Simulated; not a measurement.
Reactions of CH8O2Si2 (`OCO[SiH2][SiH3]`).

Gas-phase electronic energies from the program, PBE0-D4/def2-TZVP geometries. CCSD(T)/CBS is the MP2 limit (def2-TZVPP, def2-QZVPP) plus CCSD(T) − MP2 in def2-TZVPP, frozen cores. This one scheme is used for every species. DFT in def2-TZVPP. For Ga, Ge outer-core shells are correlated without core-valence functions, which leaves a few kJ/mol of doubt a bond. Scalar relativity is left out up to krypton. One conformer a species, not always the lowest.

```
                                                                       reaction  PBE-D4 (kJ/mol)  r2SCAN-D4 (kJ/mol)  PBE0-D4 (kJ/mol)  B2PLYP (kJ/mol)  CCSD(T)/CBS(def2) (kJ/mol)
                                          `OCO[SiH2][SiH3]` → `O[SiH2]OC[SiH3]`             -123                -139              -130             -149                        -150
                                `OCO[SiH2][SiH3]` + H₂ → `CO[SiH2][SiH3]` + H₂O              -67                 -68               -73              -77                         -80
                                  `OCO[SiH2][SiH3]` + NH₃ → `N[SiH2]OCO` + SiH₄              -59                 -74               -65              -84                         -79
                            `OCO[SiH2][SiH3]` + `BS` → `[SiH3][SiH2]BS` + `OCO`               51                  66                57               76                          70
`OCO[SiH2][SiH3]` + `C[O][AlH][GeH3]` → `C[O][AlH][SiH2][SiH3]` + `OC[O][GeH3]`               62                  68                66               72                          71
       `OCO[SiH2][SiH3]` + `[OH][GaH][OH]` → `[OH][GaH][O][SiH3]` + `OCO[SiH3]`              -79                -100               -89             -112                        -107
                                        `OCO[SiH2][SiH3]` → `OC([SiH3])O[SiH3]`               25                  20                26               15                          15
                    `OCO[SiH2][SiH3]` + `CC(F)S` → `OCO[SiH2]S` + `CC(F)[SiH3]`              -86                 -96               -91              -99                        -101
              `OCO[SiH2][SiH3]` + `C[SiH2]BO` → `C[SiH2]BO[SiH3]` + `OCO[SiH3]`              -56                 -75               -65              -90                         -85
                              `OCO[SiH2][SiH3]` + H–F → `FCO[SiH2][SiH3]` + H₂O               -9                 -12                -8              -10                          -7
```

Largest T1 diagnostic: 0.016, for `[SiH3][SiH2]BS`.

Wall times of runs on species here (2 to 14 atoms): PBE-D4/def2-TZVPP single point (25 runs), 0.1 to 7 s each on 2 to 4 threads; CCSD(T)/def2-QZVPP single point (7 runs), 0.15 to 12 s each on 2 threads, plus one NVIDIA H100 GPU for one of the runs; r2SCAN-D4/def2-TZVPP single point (25 runs), 0.2 to 10 s each on 2 to 4 threads; MP2/def2-QZVPP single point (18 runs), 5.5 to 46 s each on 2 to 4 threads; PBE0-D4/def2-TZVP vibrational analysis (15 runs), 0.15 s to 4.3 min each on 2 to 4 threads; CCSD(T)/def2-TZVPP single point (25 runs), 0.1 s to 8.6 min each on 2 to 4 threads. They ran on various AMD EPYC, Arm Neoverse and Intel Xeon processors (where recorded). Some hosts and some GPUs were shared, so the times are rough. The program was a development build.
